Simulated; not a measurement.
Input:
A basis named .json is the Basis Set Exchange file of that set.

Input:
```yaml
crystal:
  periodic: [false, false, false]
  atoms:
    - {symbol: F, position_ang: [-0.31727713, -1.92210696, 0.06729578]}
    - {symbol: As, position_ang: [-0.29154349, 0.02051173, 0.07326886]}
    - {symbol: F, position_ang: [1.44153628, -0.10142020, -0.36227777]}
    - {symbol: F, position_ang: [-0.05526635, 1.94831749, 0.02632949]}
basis:
  gaussian:
    orbitals: cc-pVTZ
    fitting: {mean_field: def2-universal-jkfit, correlation: cc-pVTZ-RIFIT.json}
total_charge: -1
magnetization: {spin_polarized: true, initial_magnetization: 1}
correlation: {method: mp2, electrons: outside_noble_gas}
```

Task: Which total energy does the run end on?

Result: -2533.64276 Eh (RI-MP2/cc-pVTZ). The basis has 133 functions.
